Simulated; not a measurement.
Reactions of CH$_{9}$NSiSn, SMILES `[CH3][SnH2][SiH2]N`.

Calculated with an electronic-structure code (gas phase, PBE0-D4/def2-TZVP geometries, no zero-point term in ΔE). CBS: MP2 limit from def2 TZ/QZ plus the TZ coupled-cluster correction, frozen cores. This one scheme is used for every species. Functionals use def2-TZVPP. def2 core potentials past Kr. For Ge, Se, Sn, Ta outer-core shells are correlated without core-valence functions, which leaves a few kJ/mol of doubt a bond. Scalar relativity is left out up to krypton. Each species was taken in one conformer, which may not be the lowest.

| reaction | CCSD/CBS(def2) (kJ/mol) | B2PLYP (kJ/mol) | PBE0-D4 (kJ/mol) | r2SCAN-D4 (kJ/mol) |
| --- | --- | --- | --- | --- |
| `[CH3][SnH2][SiH2]N` + `N=CCl` → `N=C[SiH2]N` + `[CH3][SnH2][Cl]` | -120 | -113 | -100 | -104 |
| `[CH3][SnH2][SiH2]N` + `[NH]=[Ta]([OH])([F])[F]` → `[CH3][SnH2][SiH2]O` + `[NH]=[Ta]([NH2])([F])[F]` | 2 | 4 | 7 | 7 |
| `[CH3][SnH2][SiH2]N` + `SC1CO1` → `[CH3][SnH2][SiH2]S` + `NC1CO1` | -29 | -27 | -36 | -31 |
| `[CH3][SnH2][SiH2]N` + `[NH2][GeH2][NH2]` → `N[SiH2][NH][GeH2][NH2]` + `[CH3][SnH3]` | -59 | -61 | -50 | -56 |
| `[CH3][SnH2][SiH2]N` + `F[SiH2][SeH]` → `[CH3][SnH2][SiH2]F` + `N[SiH2][SeH]` | -3 | -4 | -3 | -2 |
| `[CH3][SnH2][SiH2]N` + `CCO[SiH2]Cl` → `CC[O][SnH2][CH3]` + `N[SiH2][SiH2]Cl` | 106 | 108 | 104 | 106 |
| `[CH3][SnH2][SiH2]N` + `C=N` → `C=N[SiH2]N` + `[CH3][SnH3]` | -29 | -36 | -23 | -30 |

Task: Give the CCSD(T)/CBS values in the same order. (Best estimate.)

Result: The calculation gave: -116, 2, -29, -58, -3, 104, -28 kJ/mol.

Largest T1 diagnostic: 0.019, for `[NH]=[Ta]([OH])([F])[F]`.

Wall times of runs on species here (5 to 15 atoms): PBE0-D4/def2-TZVPP single point (21 runs), 0.8 to 16 s each on 2 to 4 threads, plus one NVIDIA H100 GPU for 2 of the runs; PBE0-D4/def2-TZVP vibrational analysis (15 runs), 11 s to 5.1 min each on 2 to 4 threads. They ran on various AMD EPYC, Arm Neoverse and Intel Xeon processors (where recorded). Some hosts and some GPUs were shared, and the program was a development build.
